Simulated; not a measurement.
Spin states of [InCl2]+ ([Cl][In+][Cl]). Each multiplicity (1, 3) was relaxed separately from this start (or a copy with other small noise):

```xyz
3

In    -0.0042     0.0003    -0.0023
Cl     1.6203     0.3941    -1.5717
Cl    -1.6161    -0.3944     1.5740
```

Charge 1. Energies are electronic, without zero-point terms. Only these multiplicities were tried. The multiplicity alone is fixed; the spatial state is the one that the search reached.

Task: Which multiplicity is lowest with r2SCAN/def2-TZVP with def2 ECPs (unrestricted), and by how much?

Result: Singlet < triplet. The singlet lies lowest; the triplet follows 49.1 kcal/mol above it.

```tsv
state	ΔE (kcal/mol)	<S²>	point group	bonding	Hessian
singlet	0.0	0.00	D∞h	same bonds, linear	minimum
triplet	49.1	2.01	C2v	same bonds, bent, 70°, with the ligands Cl···Cl only 2.79 Å apart	minimum
```

- singlet: distances In1–Cl2 2.206 Å, In1–Cl3 2.206 Å; angles at In1 180°.
- triplet: distances In1–Cl2 2.429 Å, In1–Cl3 2.429 Å; angles at In1 70°.

Spin–orbit coupling is left out, which matters for heavy atoms.
